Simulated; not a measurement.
Reactions of C₇H₁₆O (`CCCCC(O)CC`).

Program: an electronic-structure code. Geometries: PBE0-D4/def2-TZVP. ΔE: electronic, gas phase. CBS: MP2 limit from def2 TZ/QZ plus the TZ coupled-cluster correction, frozen cores. This one scheme is used for every species. DFT in def2-TZVPP. For Br, Ga outer-core shells are correlated without core-valence functions, which leaves a few kJ/mol of doubt a bond. Scalar relativity is left out up to krypton. Each species was taken in one conformer, which may not be the lowest.

| reaction | HF/CBS(def2) (kJ/mol) | MP2/CBS(def2) (kJ/mol) | PBE0-D4 (kJ/mol) | ωB97M-V (kJ/mol) |
| --- | --- | --- | --- | --- |
| `CCCCC(O)CC` + `OB(O)O` → `CCOB(O)O` + `CCCCCO` | 38 | 66 | 55 | 55 |
| `CCCCC(O)CC` + H₂O → `CCC(O)O` + `CCCC` | -18 | 17 | 0 | 1 |
| `CCCCC(O)CC` + `OCF` → `CCCOCF` + `CCC(C)O` | 16 | 37 | 29 | 28 |
| `CCCCC(O)CC` + HBr → `CCCCBr` + `CCCO` | 6 | 19 | 18 | 21 |
| `CCCCC(O)CC` + HBr → `CCCBr` + `CCC(C)O` | -4 | 2 | 3 | 5 |
| `CCCCC(O)CC` + `[NH2][GaH2]` → `CC[NH][GaH2]` + `CCCCCO` | 38 | 51 | 42 | 47 |
| `CCCCC(O)CC` + CH₃NH₂ → `CCNC` + `CCC(O)CC` | 9 | 21 | 14 | 16 |
| `CCCCC(O)CC` + `[O]1[SiH2][GaH]1` → `C[CH2][Ga]1[O][SiH2]1` + `CCC(O)CC` | -26 | -41 | -34 | -30 |
| `CCCCC(O)CC` + `CCCCO` → `CCCCOCCCC` + `CCCO` | 32 | 57 | 46 | 48 |

Give the CCSD(T)/CBS values in the same order. (Estimate.)

Computed: 59, 11, 32, 20, 4, 47, 19, -37, 51 kJ/mol.

Largest T1 diagnostic: 0.017, for `[O]1[SiH2][GaH]1`.

Wall-clock times of runs on species here: PBE0-D4/def2-TZVP vibrational analysis (13 runs), 0.8 s to 5.7 min each. They ran on 2 to 4 threads of various AMD EPYC, Arm Neoverse and Intel Xeon processors (where recorded), plus one NVIDIA H100 GPU for one of the runs. Some shared hosts and GPUs; development build.
